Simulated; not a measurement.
Results of a calculation; reference values are marked as such.
All-electron atom: Pu I in [Rn] 5f8 (not the ground configuration).

Level of theory: Dirac Kohn-Sham, PBE, spin-unpolarised, spherical densities, point nucleus; open shells fill j = l - 1/2 first (a radial shooting solver on a logarithmic mesh with Libxc functionals).

Energy parts (hartree):
total: -29691.8503
kinetic: 36899.9207
electron-nucleus: -77144.6363
Hartree: 11051.5858
exchange-correlation: -498.7205

Orbitals (lengths in bohr, moments of r in powers of bohr; <r^-3> diverges for s and p1/2):
| orbital | occ. | eigenvalue (hartree) | <r^-3> | small-component weight |
|---|---|---|---|---|
| 1s1/2 | 2 | -4487.116 | - | 1.34e-01 |
| 2s1/2 | 2 | -844.7036 | - | 3.18e-02 |
| 2p1/2 | 2 | -814.7830 | - | 3.19e-02 |
| 2p3/2 | 4 | -658.0420 | 38220 | 2.67e-02 |
| 3s1/2 | 2 | -214.5593 | - | 1.09e-02 |
| 3p1/2 | 2 | -201.0160 | - | 1.09e-02 |
| 3p3/2 | 4 | -164.6915 | 9569 | 9.36e-03 |
| 3d3/2 | 4 | -143.5450 | 1707 | 9.26e-03 |
| 3d5/2 | 6 | -136.2708 | 1297 | 8.88e-03 |
| 4s1/2 | 2 | -55.23019 | - | 4.00e-03 |
| 4p1/2 | 2 | -49.09962 | - | 3.90e-03 |
| 4p3/2 | 4 | -39.52679 | 2554 | 3.31e-03 |
| 4d3/2 | 4 | -29.85600 | 429.4 | 3.10e-03 |
| 4d5/2 | 6 | -28.10913 | 317.2 | 2.96e-03 |
| 4f5/2 | 6 | -15.38611 | 79.36 | 2.62e-03 |
| 4f7/2 | 8 | -14.92243 | 74.07 | 2.56e-03 |
| 5s1/2 | 2 | -12.23702 | - | 1.31e-03 |
| 5p1/2 | 2 | -9.82341 | - | 1.21e-03 |
| 5p3/2 | 4 | -7.50339 | 615.9 | 1.01e-03 |
| 5d3/2 | 4 | -3.99056 | 86.08 | 8.05e-04 |
| 5d5/2 | 6 | -3.64711 | 62.54 | 7.59e-04 |
| 6s1/2 | 2 | -1.74519 | - | 3.06e-04 |
| 6p1/2 | 2 | -1.06620 | - | 2.37e-04 |
| 6p3/2 | 4 | -0.72284 | 84.65 | 1.70e-04 |
| 5f5/2 | 6 | -0.04200 | 5.954 | 2.96e-04 |
| 5f7/2 | 2 | -0.01133 | 3.316 | 1.74e-04 |

The highest occupied level is 5f7/2 at -0.308 eV. The density falls to 0.001 e/bohr^3 at r = 4.30 bohr.

Run time: the run behind this took 2.3 s of wall time on one thread (processor not recorded).
